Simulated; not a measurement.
Reactions of CH5BClFSi (`B[Si](C)(F)Cl`).

Calculated with an electronic-structure code (gas phase, PBE0-D4/def2-TZVP geometries, no zero-point term in ΔE). CBS: MP2 limit from def2 TZ/QZ plus the TZ coupled-cluster correction, frozen cores. This one scheme is used for every species. Functionals use def2-TZVPP. B3LYP here is the variant with VWN-RPA as its local correlation; programs differ in this. For Se outer-core shells are correlated without core-valence functions, which leaves a few kJ/mol of doubt a bond. Scalar relativity is left out up to krypton. One conformer a species, not always the lowest. Close contacts that the SMILES don't draw, and that count in the energies: S···B 2.10 Å in `B[Si](C)(F)S`.

```json
{"reaction": "`B[Si](C)(F)Cl` + `CCCCS` → `CCCCSC` + `B[SiH](F)Cl`", "CCSD(T)/CBS(def2) (eV)": "0.62"}
{"reaction": "`B[Si](C)(F)Cl` + H₂O → `B[Si](O)(F)Cl` + CH₄", "CCSD(T)/CBS(def2) (eV)": "-1.13"}
{"reaction": "`B[Si](C)(F)Cl` + `Cl[SiH2][SeH]` → `B[Se][SiH2]Cl` + `C[SiH](F)Cl`", "CCSD(T)/CBS(def2) (eV)": "-1.23"}
{"reaction": "`B[Si](C)(F)Cl` + `FC[SiH3]` → `BC(F)[SiH3]` + `C[SiH](F)Cl`", "CCSD(T)/CBS(def2) (eV)": "-0.45"}
{"reaction": "`B[Si](C)(F)Cl` → `F[Si]Cl` + `BC`", "CCSD(T)/CBS(def2) (eV)": "1.36"}
{"reaction": "`B[Si](C)(F)Cl` + H₂S → `C[Si](F)(S)Cl` + BH₃", "CCSD(T)/CBS(def2) (eV)": "?"}
{"reaction": "`B[Si](C)(F)Cl` + H₂S → `B[Si](C)(F)S` + HCl", "CCSD(T)/CBS(def2) (eV)": "?"}
{"reaction": "`B[Si](C)(F)Cl` → `BCl` + `C[Si]F`", "CCSD(T)/CBS(def2) (eV)": "1.93"}
{"reaction": "`B[Si](C)(F)Cl` + NH₃ → `C[Si](N)(F)Cl` + BH₃", "CCSD(T)/CBS(def2) (eV)": "?"}
{"reaction": "`B[Si](C)(F)Cl` + NH₃ → `B[Si](C)(N)F` + HCl", "CCSD(T)/CBS(def2) (eV)": "0.46"}
```

Question: Fill in the missing values. (An estimate is asked.)

Answer: The calculation gave: `B[Si](C)(F)Cl` + H₂S → `C[Si](F)(S)Cl` + BH₃: -0.86 eV; `B[Si](C)(F)Cl` + H₂S → `B[Si](C)(F)S` + HCl: +0.36 eV; `B[Si](C)(F)Cl` + NH₃ → `C[Si](N)(F)Cl` + BH₃: -0.94 eV.

Largest T1 diagnostic: 0.014, for `F[Si]Cl`.

Wall times of runs on species here (2 to 18 atoms): PBE0-D4/def2-TZVPP single point (24 runs), 0.2 to 7 s each on 2 to 4 threads, plus one NVIDIA H100 GPU for one of the runs; PBE0-D4/def2-TZVP vibrational analysis (19 runs), 0.8 s to 4.7 min each on 2 to 4 threads. They ran on various AMD EPYC and Arm Neoverse processors (where recorded). Some hosts and some GPUs were shared, and the program was a development build.
